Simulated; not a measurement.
Reactions of `CB(Cl)Br`.

Computed with an electronic-structure code on PBE0-D4/def2-TZVP structures; ΔE is electronic, products minus reactants. CCSD(T)/CBS adds triple-zeta CCSD(T) − MP2 to the extrapolated MP2 energy (def2 sets, frozen cores). This one scheme is used for every species, atoms too. DFT in def2-TZVPP. B3LYP here is the variant with VWN-RPA as its local correlation; programs differ in this. Open shells (•) are unrestricted, without spin–orbit coupling. Spin–orbit coupling would lower the free atoms: a little for B, C, Cl; clearly for Br. def2 core potentials past Kr. Bonds to Br, Cd are less sure, by a few kJ/mol each and by 10 to 20 or more in all where they break to atoms, as the def2 sets lack core-valence functions. Scalar relativity is left out up to krypton. Each species was taken in one conformer, which may not be the lowest.

| reaction | CCSD(T)/CBS(def2) (eV) |
| --- | --- |
| `CB(Cl)Br` + `CF` → `CB(Br)CF` + HCl | ? |
| `CB(Cl)Br` → B• + Br• + C• + Cl• + 3 H• | ? |
| `CB(Cl)Br` + `N=C=O` → `CB(Cl)N=C=O` + HBr | -0.26 |
| `CB(Cl)Br` + `CNCO` → `CNCOC` + `ClBBr` | 0.96 |
| `CB(Cl)Br` + H₂S → `CB(S)Br` + HCl | 0.06 |
| `CB(Cl)Br` + H₂S → `SB(Cl)Br` + CH₄ | -0.65 |
| `CB(Cl)Br` + H₂O → `CB(O)Br` + HCl | -0.54 |
| `CB(Cl)Br` + HCl → `CB(Cl)Cl` + HBr | ? |
| `CB(Cl)Br` + `C[S][Cd][S]C` → `CSB(C)Br` + `C[S][Cd][Cl]` | -0.53 |

(1) Fill in the missing values. (Best estimate.)

Largest T1 diagnostic: 0.018, for `N=C=O`.

Results:

(1) The calculation gave: `CB(Cl)Br` + `CF` → `CB(Br)CF` + HCl: +0.85 eV; `CB(Cl)Br` → B• + Br• + C• + Cl• + 3 H•: +26.27 eV; `CB(Cl)Br` + HCl → `CB(Cl)Cl` + HBr: -0.07 eV.

Wall times of runs on species here (2 to 14 atoms): PBE0-D4/def2-TZVPP single point (20 runs), 0.2 to 13 s each on 2 to 4 threads, plus one NVIDIA H100 GPU for one of the runs; PBE0-D4/def2-TZVP vibrational analysis (17 runs), 0.8 s to 3.4 min each on 2 to 4 threads, plus one NVIDIA H100 GPU for one of the runs. They ran on various AMD EPYC and Arm Neoverse processors (where recorded). Some hosts and some GPUs were shared, and the program was a development build.
